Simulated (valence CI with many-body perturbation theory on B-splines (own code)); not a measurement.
## A CI+MBPT run for Es LXXVII

Computed by valence CI with perturbative core correlation (CI+MBPT): five valence electrons over a frozen Dirac-Fock core [Ar], radial functions for each j: 7 s, 7 p, 8 d, 6 f, 4 g, 1 h, with the one-electron correlation potential Σ1 (screened to all orders), the two-electron term Σ2, the three-electron term Σ3, Breit, model QED; selected single and double excitations, second order for the rest (own B-spline code, finite nucleus).

Command, and the settings that its task file holds:

```sh
python run_cv.py task.json out
```

```
atom Es  Z=99  mass_number=252  rms_radius_fm=5.8505
core [Ar]
valence 3d5
avg = 1
basis = M
breit = 1
cap = 40000
capref = 1200
cscale = 1
de = 0.0
dress = 0
eps = 2e-08
h = 0.27
hh = 1
l2 = 3
lcore = 6
maxit = 60
n2 = 5
natural = 1
nlev = 45
nno = [4, 4, 5, 4, 3, 1]
nroot = 26
nsp = [3, 3, 3, 2, 1, 0]
pt2 = 1
qed = 1
rpa = 1
s1 = 1
s2 = 1
s3 = 1
screen = 1
tol = 2e-05
```

Problem. Roughly how long does this run take on one core of Arm Neoverse V1, and how much memory?

Solution. 74 s on 1 thread of Arm Neoverse V1, on a shared host, peak memory 1.1 GiB.

Log. The first blocks belong to the next ion, which gives the ionisation energy. Fields: 2J, parity (1 odd), roots, reference size, generating configurations, candidates as configurations/state functions, variational space P, stored matrix elements, Davidson steps; e2 is the range of second-order energies in hartree. The first line gives the box (bohr), its intervals, the orbitals and the steps of their self-consistent field. Window is the range of levels sought, series limit the energy at which the first omitted orbital would enter, core excitation an estimate of the first excitation out of the core, left out the lowest levels not solved, and shifts from estimates the range by which levels moved from their first estimate, all in cm⁻¹.

```
rmax 1.5 intervals 54 orbitals 59 references ['3d5', '3d4 4s', '3d4 4p'] scf 3 t 0.8
2J=0 par=0 roots 2 ref 17 generators 3 cand 2409/4463 P 1544/2835 nnz 1.6e+06 it 4
2J=0 par=0 roots 2 ref 17 generators 4 cand 878/1645 P 1914/3615 nnz 2.6e+06 it 3
   second order: generators 4 cand 508/865 e2 -0.00001 -0.00000
reference levels 902, estimated 11, window 3004136 1/cm; series limit 60260327, core excitation 3755170
2J=5 par=0 roots 4 ref 81 generators 4 cand 3235/42524 P 615/7997 nnz 1.6e+07 it 5
2J=5 par=0 roots 4 ref 81 generators 5 cand 2856/37095 P 1866/24402 nnz 1.3e+08 it 7
   second order: generators 6 cand 3287/65656 e2 -0.00076 -0.00016
2J=11 par=0 roots 1 ref 35 generators 1 cand 2049/27724 P 732/8000 nnz 1.7e+07 it 4
2J=11 par=0 roots 1 ref 35 generators 3 cand 2408/28254 P 1711/20550 nnz 1e+08 it 5
   second order: generators 3 cand 1429/15704 e2 -0.00005 -0.00005
2J=7 par=0 roots 2 ref 72 generators 2 cand 3239/45043 P 579/7993 nnz 1.7e+07 it 4
2J=7 par=0 roots 2 ref 72 generators 3 cand 2838/39615 P 1593/23054 nnz 1.3e+08 it 5
   second order: generators 3 cand 1824/24554 e2 -0.00018 -0.00017
2J=3 par=0 roots 2 ref 67 generators 2 cand 3195/32872 P 776/7993 nnz 1.6e+07 it 4
2J=3 par=0 roots 2 ref 67 generators 3 cand 2665/27434 P 1957/22629 nnz 1.2e+08 it 5
   second order: generators 4 cand 3166/57642 e2 -0.00006 -0.00004
2J=9 par=0 roots 1 ref 56 generators 2 cand 3120/41471 P 594/7978 nnz 1.8e+07 it 4
2J=9 par=0 roots 1 ref 56 generators 2 cand 2725/36045 P 1556/22567 nnz 1.2e+08 it 5
   second order: generators 3 cand 1763/21456 e2 -0.00012 -0.00012
2J=1 par=0 roots 1 ref 39 generators 2 cand 2873/17000 P 1277/7995 nnz 1.5e+07 it 4
2J=1 par=0 roots 1 ref 39 generators 2 cand 2025/11544 P 1989/13086 nnz 3.9e+07 it 4
   second order: generators 2 cand 1313/6453 e2 -0.00003 -0.00003
left out: unestimated 4420727, estimated none, shifts from estimates -394 to 170
operators 1.3
```

The Davidson iterations converged.

No measured spectrum was set against this ion. As an estimate, large intervals hold to a few tenths of a per cent, small ones and those within an open d or f shell to about a per cent. The list stops below the first excitations out of the core. Only levels of the ground parity were solved; by the run's estimate the other parity begins above the list, which can be wrong where configurations are misplaced.

| Quantity | Value |
| --- | --- |
| Valence energy | -1937.759 hartree |
| Ionisation energy | 9908.3 eV (NIST: 9910 ± 110 eV (theoretical)) |
| Reference configurations for the orbitals | 3d5, 3d4 4s, 3d4 4p |
| Radial orbitals | 59 |
| Box radius | 1.488 bohr |
| Largest variational space | 24402 |
| Lowest levels | (3d3/2^4 3d5/2) J=5/2 0, (3d3/2^3 3d5/2^2) J=5/2 [a] 2118500, (3d3/2^3 3d5/2^2) J=11/2 2233600, (3d3/2^3 3d5/2^2) J=7/2 [a] 2236600, (3d3/2^3 3d5/2^2) J=3/2 [a] 2272900, (3d3/2^3 3d5/2^2) J=9/2 2316700, (3d3/2^3 3d5/2^2) J=5/2 [b] 2374200, (3d3/2^3 3d5/2^2) J=7/2 [b] 2419400, (3d3/2^3 3d5/2^2) J=1/2 2449900, (3d3/2^3 3d5/2^2) J=3/2 [b] 2665000 cm⁻¹ |

Levels are named by their leading jj configuration (3d3/2^4 stands for four electrons in 3d with j = 3/2), which in mixed levels can hold well under half, so a name can repeat and another be missing. Letters in brackets count levels of one name in rising energy.
